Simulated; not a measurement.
Reaction (substitution at a C–O bond): `BNCOC` + `C[SiH2]SS` → `C[SiH2]SSC` + `BNCO`

Isolated molecules relaxed with PBE0-D4/def2-TZVP; ΔE leaves out vibrations. CBS: MP2 limit from def2 TZ/QZ plus the TZ coupled-cluster correction, frozen cores. One conformer a species, not always the lowest.

`BNCOC`:

Cartesian coordinates in Å:
```
B -0.454 -2.251 0.859
N -0.267 -0.893 1.074
C -0.395 0.138 0.099
O 0.871 0.677 -0.176
C 0.801 1.749 -1.076
H -0.291 -3.007 1.771
H -0.785 -2.620 -0.230
H 0.034 -0.559 1.978
H -0.841 -0.295 -0.806
H -1.058 0.940 0.463
H 1.816 2.117 -1.226
H 0.390 1.438 -2.046
H 0.180 2.567 -0.684
```

`C[SiH2]SS`:

```xyz
10

C     0.179   -0.604    1.327
Si   -0.557    0.683    0.203
S     0.831    1.331   -1.308
S     1.122   -0.488   -2.241
H     1.050   -0.207    1.852
H    -0.559   -0.924    2.068
H     0.488   -1.479    0.751
H    -1.778    0.167   -0.468
H    -0.887    1.933    0.942
H     0.110   -0.411   -3.125
```

`C[SiH2]SSC`:

Z-matrix (Å, degrees):
```
C
Si 1 1.861
H 1 1.093 2 110.3
H 1 1.092 2 110.7 3 -120.2
H 1 1.092 2 110.2 3 119.6
S 2 2.148 1 112.0 3 -178.2
H 2 1.489 1 111.4 3 64.7
H 2 1.488 1 110.8 3 -56.9
S 6 2.060 2 97.1 1 65.0
C 9 1.800 6 102.0 2 90.3
H 10 1.089 9 110.7 6 61.0
H 10 1.090 9 110.9 6 -61.9
H 10 1.093 9 106.0 6 179.6
```

`BNCO`:

Cartesian coordinates in Å:
```
B -1.320 0.233 -0.820
N -0.491 0.297 0.290
C 0.671 -0.515 0.533
O 1.856 0.234 0.570
H -1.074 -0.573 -1.672
H -2.250 0.981 -0.898
H -0.664 0.976 1.017
H 0.695 -1.288 -0.243
H 0.607 -0.998 1.511
H 1.970 0.652 -0.289
```

```
     species  CCSD(T)/CBS(def2) energy (Eh)
     `BNCOC`                     -235.59824
 `C[SiH2]SS`                    -1126.32699
`C[SiH2]SSC`                    -1165.58998
      `BNCO`                     -196.35612
```

**Question.** Work out ΔE.

**Answer.** ΔE = (-1165.58998) + (-196.35612) − (-235.59824) − (-1126.32699) = -0.02087 Eh = -54.8 kJ/mol.

Largest T1 diagnostic among the species: 0.012.

In def2-TZVPP, CCSD(T) changes the Hartree–Fock value by −12.5 kJ/mol (the triples alone add −2.6 kJ/mol) and MP2 changes it by −19.8 kJ/mol. The D4 term adds −4.4 kJ/mol with B3LYP and −2.3 kJ/mol with PBE0; it sums over pairs of atoms, weighted by their polarisabilities, and B3LYP, whose exchange is more repulsive, gets the larger term.

B3LYP here is the variant with VWN-RPA as its local correlation; programs differ in this.

Wall times of runs on species here (10 to 13 atoms): PBE0-D4/def2-TZVPP single point (4 runs), 2.9 to 8.5 s each on 2 to 4 threads, plus one NVIDIA H100 GPU for one of the runs; PBE0-D4/def2-TZVP relaxation (4 runs), 17 to 41 s each on 2 to 4 threads, plus one NVIDIA H100 GPU for one of the runs; PBE0-D4/def2-TZVP vibrational analysis (3 runs), 88 s to 3.6 min each on 2 threads, plus one NVIDIA H100 GPU for one of the runs; CCSD(T)/def2-TZVPP single point (4 runs), 12 s to 7.9 min each on 2 to 4 threads, plus one NVIDIA H100 GPU for one of the runs. They ran on AMD EPYC 7R13 or Arm Neoverse V1. The hosts and some GPUs were shared, and the program was a development build.
